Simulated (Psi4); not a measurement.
CAlCl$_{2}$NO (SMILES O=C=[N][Al]([Cl])[Cl]), singlet, at a GFN2-xTB geometry (such geometries of metal compounds can be far from the true shape).

Here is a job for Psi4.
```
memory 2 GB

molecule mol {
0 1
Al   -0.418228    0.200266   -0.170894
Cl   -2.022512   -1.019092   -0.224611
Cl   -0.307011    2.134568   -0.727266
N     1.098939   -0.526220    0.449043
C     2.109666   -1.010200    0.862041
O     3.086037   -1.477728    1.261000
}

set {
  basis cc-pvdz
  reference rhf
  freeze_core true
}

energy('qcisd(t)')
print_variables()
```

**Question.** What does this run give for the number of basis functions, nuclear repulsion energy, total energy, MP2 correlation energy?

**Answer.** 
```
Quantity                           Value
-------------------------  -------------
number of basis functions             96
nuclear repulsion energy     356.6348 Eh
total energy               -1329.1500 Eh
MP2 correlation energy        -0.7687 Eh
```
